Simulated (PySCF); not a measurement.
# A series of related compounds

GIAO PBE0/pcJ-1 with dyall-v2z on the heavy atoms, X2C, PBE0-D3(BJ)/def2-SVP geometries, gas phase, PySCF. M is the heaviest atom of each compound, L the lightest kind of atom bonded to it; the spin change is spin–orbit less spin-free X2C; one conformer each, equivalent atoms averaged; a dash stands where the basis or a missing run makes a value unusable.

Known, with spin–orbit coupling:
```
compound   M  σ(M), ppm  δ(M), ppm (reference)  L  σ(L), ppm  spin change at L, ppm  size of Vzz(M), au  ρ(M) less the first compound's, bohr⁻³
    TeF6  Te       3285            662 (TeMe2)  F      147.7                  +16.1                0.00                                       –
```

**Question.** Fill in the table for: Te(OH)F5.

**Answer.** 
| compound | M | σ(M), ppm | δ(M), ppm (reference) | L | σ(L), ppm | spin change at L, ppm | size of Vzz(M), au | ρ(M) less the first compound's, bohr⁻³ |
| --- | --- | --- | --- | --- | --- | --- | --- | --- |
| Te(OH)F5 | Te | 3232 | 716 (TeMe2) | O | 126.5 | +11.7 | 1.16 | +1.0 |

Time and hardware: 4 timed runs behind this (PBE0/pcJ-1 Te:dyall-v2z NMR shielding; inputs of 7 to 8 atoms) needed 40 s to 2.4 min of wall time each, on one thread of AMD EPYC 9R14. The hosts were shared with other jobs, which can slow a run.
